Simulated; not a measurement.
Reactions of `[OH][Zr]([OH])([SH])[SH]`.

Program: an electronic-structure code. Geometries: PBE0-D4/def2-TZVP. ΔE: electronic, gas phase. CCSD(T)/CBS adds triple-zeta CCSD(T) − MP2 to the extrapolated MP2 energy (def2 sets, frozen cores). This one scheme is used for every species. def2 core potentials past Kr. For Ga, Ge, Mg, Zr outer-core shells are correlated without core-valence functions, which leaves a few kJ/mol of doubt a bond. Scalar relativity is left out up to krypton. Each species was taken in one conformer, which may not be the lowest.

Problem. Order these by ΔE at CCSD(T)/CBS, lowest first. (Best estimate.)
A. `[OH][Zr]([OH])([SH])[SH]` + `[SH][GeH2][Cl]` → `[OH][Zr]([OH])([SH])[Cl]` + `[SH][GeH2][SH]`
B. `[OH][Zr]([OH])([SH])[SH]` + H₂O → `[OH][Zr]([OH])([OH])[SH]` + H₂S
C. `[OH][Zr]([OH])([SH])[SH]` + H₂S → `[OH][Zr]([SH])([SH])[SH]` + H₂O
D. `[OH][Zr]([OH])([SH])[SH]` + HCl → `[OH][Zr]([OH])([SH])[Cl]` + H₂S
E. `[OH][Zr]([OH])([SH])[SH]` + `O=C[SiH](O)O` → `[OH][Zr]([OH])([OH])[SH]` + `O=C[SiH](O)S`
F. `[OH][Zr]([OH])([SH])[SH]` + `C[N](C)[Mg][SH]` → `[OH][Zr]([SH])([SH])[SH]` + `C[N](C)[Mg][OH]`
G. `[OH][Zr]([OH])([SH])[SH]` + `C[N](C)[Ga]([OH])[F]` → `[OH][Zr]([OH])([F])[SH]` + `C[N](C)[Ga]([OH])[SH]`

Solution. G (-0.82 eV), D (-0.70 eV), A (-0.42 eV), B (-0.25 eV), E (+0.16 eV), C (+0.37 eV), F (+0.56 eV).

Largest T1 diagnostic: 0.018, for `[OH][Zr]([SH])([SH])[SH]`.

Wall-clock times of runs on species here (2 to 14 atoms): PBE0-D4/def2-TZVP relaxation (16 runs), 0.6 s to 2.5 min each on 2 to 4 threads, plus one NVIDIA H100 GPU for 4 of the runs; PBE0-D4/def2-TZVP vibrational analysis (11 runs), 0.8 s to 11 min each on 2 to 4 threads. They ran on various AMD EPYC, Arm Neoverse and Intel Xeon processors (where recorded). Some hosts and some GPUs were shared, so the times are rough. The program was a development build.
